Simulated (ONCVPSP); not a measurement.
**tin ONCV: all-electron and pseudo phase curves**

* Element: Sn (Z = 50)
* Generator: ONCVPSP 4.0.1
* Type: optimised norm-conserving Vanderbilt (ONCV)
* Functional: PBE
* Relativity: scalar-relativistic
* Frozen core: [Kr] 4d10
* Valence charge: 4
* Reference configuration: 5s2 5p2
* Partial waves: 5s: rc 1.75 bohr, ncon 5, nbas 9, qcut 3.9 1/bohr, 2 projectors, debl 1.9 Ha; 5p: rc 2.40 bohr, ncon 4, nbas 8, qcut 3.9 1/bohr, 3 projectors, debl 2.4 Ha; d scattering state at 0.02 Ha: rc 2.60 bohr, ncon 4, nbas 8, qcut 3.7 1/bohr, 2 projectors, debl 1.9 Ha
* Local potential: polynomial inside 1.75 bohr (lpopt 5, dvloc0 2 Ha)
* Core correction: polynomial model core, fcfact 0.55

The phase is arctan(r·R′/R) of the radial function R(r), unwrapped; energies in Ha, scanned from -2 to 5 Ha. A pole is an energy at which the radial function vanishes at the test radius. The pseudo phase is shifted by a multiple of π to meet the all-electron one at the reference energy, and phase errors are pseudo minus all-electron; the curves can meet again beyond the range given. Levels narrower than the energy grid can be missing from the lists of poles.

Task: For each channel, where are the poles, and over which energies does the pseudopotential scatter like the atom?

Result:

```csv
channel,radius (bohr),reference energy (Ha),"poles, all-electron","poles, pseudo",unbroken range about the reference energy with phases within 0.05 rad,phase error 1 Ha above the reference energy (rad)
s,1.78,-0.39,3.20,3.18,the whole range,-0.000
p,2.43,-0.14,1.26,1.26,the whole range,-0.000
d,2.64,0.02,"-0.92, 1.98","1.98, 4.37",-0.6 to 2.5,-0.019
```

Note: ghosts flagged at negative energy: s at -177.0 eV; GHOST(+) flagged for d at 497.5 eV. A true bound ghost makes a file unfit for plane-wave use.

Phases in the d channel:

```
E (Ha)  all-electron  pseudo
 -1.98         1.329  -1.776
 -1.62         1.290  -1.800
 -1.26         1.201  -1.832
 -0.90        -1.633  -1.882
 -0.54        -1.933  -1.967
 -0.18        -2.142  -2.147
  0.18        -2.678  -2.685
  0.54        -3.813  -3.860
  0.90        -4.348  -4.373
  1.26        -4.542  -4.552
  1.62        -4.642  -4.645
  1.98        -4.712  -4.712
  2.34        -4.774  -4.787
  2.70        -4.846  -4.976
  3.06        -4.960  -7.348
  3.42        -5.260  -7.731
  3.78        -6.604  -7.803
  4.14        -7.447  -7.838
  4.50        -7.640  -7.862
  4.86        -7.722  -7.880
```

The ONCVPSP run behind this took 5.4 s (wall time) on one thread (processor not recorded).
